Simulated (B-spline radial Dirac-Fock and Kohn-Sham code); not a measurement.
## Lr⁵⁴⁺: scattering cross sections and density moments

System: Lr⁵⁴⁺, configuration [Kr] 4d10 4f3.

Method: Dirac-Fock orbitals of the configuration average with a finite nucleus. Computed with a radial B-spline solver.

| Quantity | Value |
| --- | --- |
| Sum of ⟨r⟩ | 8.229 bohr |
| Sum of ⟨r²⟩ | 2.066 bohr² |
| Sum of ⟨1/r⟩ | 876.46 per bohr |
| Langevin diamagnetic susceptibility | -1.64 × 10⁻⁶ cm³/mol |
| Lamb shielding (α²/3)Σ⟨1/r⟩ | 15560 ppm |

Coherent scattering is the Thomson cross section weighted by f₀², without anomalous dispersion; incoherent scattering is Klein-Nishina weighted by S. The Lamb formula is the non-relativistic shielding expression. Electron correlation is left out. A dash stands where the photon energy is too low for the impulse approximation behind that column.

```tsv
hν (keV)	coherent (b)	incoherent (b)	incoherent per electron (b)
17.4793	974.4	–	–
20	870.1	5.725	0.117
30	572.0	8.761	0.179
50	307.3	12.76	0.260
100	109.7	16.24	0.332
200	34.96	16.48	0.336
500	6.817	13.26	0.271
1000	1.852	10.06	0.205
```

Incoherent scattering overtakes coherent scattering between 200 and 500 keV.
